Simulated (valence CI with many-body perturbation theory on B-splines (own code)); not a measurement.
The numbers below are computed, except where a source is named.
**Cn XLVII: what each term of the Hamiltonian does**

Level of theory: configuration interaction combined with many-body perturbation theory (CI+MBPT): six valence electrons over a frozen Dirac-Fock core [Kr] 4d10 4f14, radial functions for each j: 9 s, 9 p, 8 d, 6 f, 3 g, 1 h, with the one-electron correlation potential Σ1, the two-electron term Σ2, the three-electron term Σ3, Breit, model QED; selected CI, second order for the rest, scaled by the run's own slope (own B-spline code, finite nucleus).

No measured spectrum was set against this ion. As an estimate, large intervals hold to a few tenths of a per cent, small ones and those within an open d or f shell to about a per cent. The list stops below the first excitations out of the core. The start configuration was taken from a lighter ion of the sequence.

Each rung adds one term. CI alone is the Dirac-Coulomb CI over the frozen core; QED comes last and gives the full result, which names the levels. Energies are above (5s^2 5p1/2^2 5p3/2^2) J=2 on the same rung, in cm⁻¹.

Levels are named by their leading jj configuration (3d3/2^4 stands for four electrons in 3d with j = 3/2), which in mixed levels can hold well under half, so a name can repeat and another be missing.

| Level | CI alone | Σ1 | Σ2 | Σ3 | Breit | QED | Full |
| --- | --- | --- | --- | --- | --- | --- | --- |
| (5s^2 5p1/2^2 5p3/2^2) J=0 | 64908 | +26 | -1847 | -292 | +294 | +5 | 63094 |
| (5s^2 5p1/2^2 5p3/2 5d3/2) J=2 | 1359990 | +1229 | +495 | +253 | -1634 | -4367 | 1355970 |
| (5s^2 5p1/2^2 5p3/2 5d3/2) J=0 | 1378970 | +1236 | -164 | +259 | -1253 | -4379 | 1374660 |
| (5s^2 5p1/2^2 5p3/2 5d3/2) J=1 | 1388650 | +1253 | -1144 | +247 | -1625 | -4390 | 1382990 |
| (5s^2 5p1/2^2 5p3/2 5d3/2) J=3 | 1389780 | +1252 | +173 | +88 | -1891 | -4371 | 1385030 |
| (5s^2 5p1/2^2 5p3/2 5d5/2) J=4 | 1724980 | +2939 | +1333 | +288 | -6517 | -3667 | 1719360 |
| (5s^2 5p1/2^2 5p3/2 5d5/2) J=2 | 1762090 | +2987 | -2536 | +408 | -6408 | -3698 | 1752840 |
| (5s^2 5p1/2^2 5p3/2 5d5/2) J=3 | 1838930 | +3017 | -9211 | +274 | -6483 | -3672 | 1822860 |
| (5s^2 5p1/2^2 5p3/2 5d5/2) J=1 | 1862830 | +3024 | -7009 | -69 | -6107 | -3668 | 1849000 |
| (5s^2 5p1/2 5p3/2^3) J=1 | 2130710 | +9429 | +9108 | +483 | -22890 | +27 | 2126870 |
| (5s^2 5p1/2 5p3/2^3) J=2 | 2159820 | +9424 | +8324 | +261 | -23015 | +21 | 2154840 |
| (5s^2 5p1/2^2 5d3/2^2) J=2 | 2743250 | +2467 | +158 | +406 | -3259 | -8774 | 2734250 |
| (5s^2 5p1/2^2 5d3/2^2) J=0 | 2807670 | +2501 | -1907 | +103 | -2899 | -8765 | 2796700 |

The middle columns are the shifts that each term adds.

(1) How does the ionisation energy move along the ladder, and which term matters most?

Results:

(1) CI alone 1934.8, + Σ1 1937.1, + Σ2 1938.7, + Σ3 1938.3, + Breit 1936.6, + QED 1936.2 eV. The largest step is Σ1, 2.3 eV.

The run behind this took 7.6 min of wall time on one thread of Intel Xeon at 2.3 GHz. The host was shared with other jobs, which can slow a run.
